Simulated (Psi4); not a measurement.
# Nuclear repulsion and electron count by hand

System: BeCl₂ (SMILES [Cl][Be][Cl]), singlet, at a GFN2-xTB geometry (such geometries of metal compounds can be far from the true shape). Level: PBE0/def2-TZVP run with Psi4. Sums are taken with unrounded values, so a last digit can differ.

Coordinates (Å):

```
atom        x        y         z
----  -------  -------  --------
Be1   0.00000  0.00000   0.00000
Cl2   0.00000  0.00000   1.76297
Cl3   0.00000  0.00000  -1.76297
```

**Question.** Work out the nuclear repulsion energy and the numbers of alpha and beta electrons.

**Answer.** In atomic units each pair adds Z_i Z_j / r_ij, with r in bohr (1 bohr = 0.529177 Å).
| pair | r (Å) | r (bohr) | Z_i Z_j | term (Eh) |
|---|---|---|---|---|
| Be1-Cl2 | 1.7630 | 3.3315 | 68 | 20.4111 |
| Be1-Cl3 | 1.7630 | 3.3315 | 68 | 20.4111 |
| Cl2-Cl3 | 3.5259 | 6.6630 | 289 | 43.3735 |
The sum is 84.1957 Eh; Psi4 gives 84.1957 Eh. The atomic numbers add up to 38, so at charge +0 there are 38 electrons; multiplicity 1 means 0 unpaired, so 19 alpha and 19 beta.
